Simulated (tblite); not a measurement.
C6H9ClNP.
Structure used (GFN2-xTB), in Å, numbered top down from 1:
```xyz
18
C6H9ClNP angstrom
C     -1.5528   -0.3070   -1.0639
C     -0.8831    0.2481    0.1922
C     -1.1100   -0.6529    1.4051
N      0.5389    0.4347   -0.0366
C      1.3876   -0.5839   -0.3320
C      2.6792   -0.1960   -0.5083
P      2.8901    1.5365   -0.3025
C      1.1950    1.6220    0.0127
Cl     0.3350    3.0670    0.3694
H     -1.1890   -1.3056   -1.2925
H     -2.6280   -0.3578   -0.9151
H     -1.3496    0.3388   -1.9150
H     -1.2989    1.2378    0.4054
H     -0.5965   -0.2490    2.2747
H     -0.7400   -1.6584    1.2205
H     -2.1725   -0.7117    1.6254
H      1.0062   -1.5854   -0.4045
H      3.4798   -0.8710   -0.7467
```

Computed values, GFN2-xTB/tblite, gas phase, harmonic and unscaled. The method is semi-empirical: single wavenumbers can be off by several per cent or more. One conformer, not necessarily the lowest.

Harmonic wavenumbers (cm⁻¹): 31.7, 88.0, 176.8, 182.5, 209.0, 213.0, 248.7, 324.1, 371.1, 402.7, 431.9, 479.2, 550.8, 633.6, 675.1, 754.5, 806.3, 842.6, 903.1, 947.2, 967.9, 974.8, 1074.2, 1080.8, 1115.0, 1142.6, 1174.8, 1213.1, 1289.6, 1299.4, 1370.7, 1397.3, 1403.0, 1417.8, 1485.2, 1485.8, 1493.6, 1495.4, 1498.7, 2956.0, 3039.7, 3043.5, 3044.2, 3046.1, 3050.0, 3053.6, 3129.2, 3141.7.

A = 1562, B = 1046, C = 724.3 MHz; mass 161.016 u (most abundant isotopes); point group Cs, symmetry number 1.

**Question.** Zero-point energy?

**Answer.** ½Σν̃ = 30578 cm⁻¹ = 365.79 kJ/mol.

**Question.** What is S at 200 K and 1 bar for an ideal gas of classical rigid rotors and harmonic oscillators?

**Answer.** Translation 163.93, rotation 120.48, vibration 74.60: S = 359.0 J/(mol K).

**Question.** And Cp and H(200 K) − H(0)?

**Answer.** Cp = 117.69 J/(mol K), of which vibrations give 84.43 (their classical limit is 48 R = 399.1); H(200 K) − H(0) = 14.87 kJ/mol without the zero-point energy, 8.22 from vibrations.

**Question.** What must be added to the electronic energy to get the Gibbs energy at 200 K and 1 bar?

**Answer.** ZPE + [H(200 K) − H(0)] − T·S = 365.79 + 14.87 − 71.80 = 308.86 kJ/mol.

**Question.** How do the functions run with temperature in this model?

**Answer.** 
```
 T (K)  S (J/(mol K))  Cp (J/(mol K))  H − H(0) (kJ/mol)  G − H(0) (kJ/mol)  ln q(vib)
   150          328.2            97.2               9.50             -39.74       2.81
   250          387.5           138.0              21.26             -75.60       5.27
298.15          413.5           157.7              28.38             -94.89       6.47
   400          465.4           197.4              46.50            -139.68       9.02
   600          557.9           258.6              92.49            -242.22      13.95
   900          674.6           316.0             179.44            -427.68      20.93
```

q(vib) and H(0) count from the zero-point level.

**Question.** Blend soft modes into free rotors: weight 1/[1 + (100 cm⁻¹/ν̃)⁴] for the oscillator and the rest for a rotor with moment μB/(μ + B), μ = h/(8π²ν), B = 10⁻⁴⁴ kg m². What vibrational entropy results?

**Answer.** 68.66 J/(mol K) in place of 74.60, which changes −T·S at 200 K by +1.19 kJ/mol.

Hindered rotation and anharmonicity are outside this model. Other conformers, if any are populated, would add a mixing term that is left out.
